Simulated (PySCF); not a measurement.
C$_{2}$H$_{6}$Al, doublet, at a GFN2-xTB geometry (such geometries of metal compounds can be far from the true shape) (the spin is typed, not shown lowest).

The PySCF input:
```python
from pyscf import gto, scf, dft

mol = gto.Mole()
mol.atom = '''
    Al    0.35199768   -0.19927276    0.39218526
    C     1.16273168    0.29965867   -1.38755194
    H     2.22627517    0.03493887   -1.43926309
    H     1.09774163    1.37516455   -1.59155831
    H     0.67263692   -0.20609115   -2.22804560
    C    -1.59435430   -0.05530867    0.90665097
    H    -2.23287698   -0.73254228    0.32682456
    H    -1.99441749    0.95437693    0.75535734
    H    -1.75559339   -0.30140102    1.96368260
'''
mol.basis = 'cc-pvdz'
mol.spin = 1
mol.verbose = 3
mol.build()

mf = dft.UKS(mol)
mf.xc = 'scan'
mf.kernel()
```

### Question
What does this run give for the total energy, <S^2>, dipole moment, number of basis functions, HOMO energy?

### Answer

```yaml
total_energy: -322.180488 Ha
"<S^2>": 0.752
dipole_moment: 0.62 D
number_of_basis_functions: 76
HOMO energy: -4.10 eV
```

These values belong to the state on which the SCF converged, which isn't shown to be the lowest.

### Question
Roughly what does it cost on one core?

### Answer
about 15 core-seconds (a rough figure).
